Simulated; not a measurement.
The numbers below are computed, except where a source is named.
Task: The mean radii <r> (bohr) of the occupied orbitals of an atom or ion are listed with their occupations. Code: a radial shooting solver on a logarithmic mesh with Libxc functionals. Model: scalar-relativistic Kohn-Sham, LDA (Slater exchange, Perdew-Wang correlation), spin-unpolarised, spherical densities, point nucleus.

| orbital | occ. | <r> |
|---|---|---|
| 1s | 2 | 0.01100 |
| 2s | 2 | 0.04620 |
| 2p | 6 | 0.04522 |
| 3s | 2 | 0.1200 |
| 3p | 6 | 0.1279 |
| 3d | 10 | 0.1173 |
| 4s | 2 | 0.2568 |
| 4p | 6 | 0.2837 |
| 4d | 10 | 0.2929 |
| 4f | 14 | 0.2806 |
| 5s | 2 | 0.5139 |
| 5p | 6 | 0.5893 |
| 5d | 10 | 0.6747 |
| 6s | 2 | 1.107 |
| 6p | 6 | 1.410 |
| 5f | 14 | 0.8993 |
| 6d | 3 | 2.284 |
| 7p | 1 | 4.077 |

Name the element and its charge.

Result: Z = 105, dubnium, charge +1: Db+ in [Rn] 5f14 6d3 7p1. The 1s radius gives Z: for a bare nucleus <r> = (2 gamma + 1)/(2Z) with gamma = sqrt(1 - (Z/c)^2), 0.01088 bohr for Z = 105, and screening makes it slightly larger (0.01100 here). The occupations add up to 104, and the charge is Z minus that.

Time and hardware: the run behind this took 0.3 s of wall time on one thread (processor not recorded).
